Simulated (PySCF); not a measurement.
**Low-lying terms of Po⁶⁺ (polonium, charge +6)**

Ground state [Xe] 4f14 5d10, ¹S. Calculation: PySCF 2.14, in aug-cc-pVDZ-PP with two added diffuse shells each of s, p, d type with ECP60MDF (7s6p5d, 50 functions); scalar relativity through the core potential. Vertical excitation energies in eV without spin-orbit coupling; excited terms of each kind are numbered among those the solver found. Frozen: 5s2 5p6.

| term | leading excitation | EOM-EE-CCSD |
| --- | --- | --- |
| 1 3D | 5d → s | 26.104 |
| 1 1D | 5d → s | 27.225 |
| 1 3P° | 5d → p | 42.222 |
| 1 3F° | 5d → p | 42.929 |
| 1 1F° | 5d → p | 43.398 |
| 1 1D° | 5d → p | 44.063 |
| 1 3D° | 5d → p | 44.095 |
| 1 1P° | 5d → p | 44.240 |
| 1 3S | 5d → d | 61.375 |
| 1 3G | 5d → d | 62.285 |
| 1 1G | 5d → d | 62.478 |

The spin-orbit splitting of the hole, absent here, rivals or exceeds the spacing of these terms, so the LS terms are model states.

The solver can miss terms.
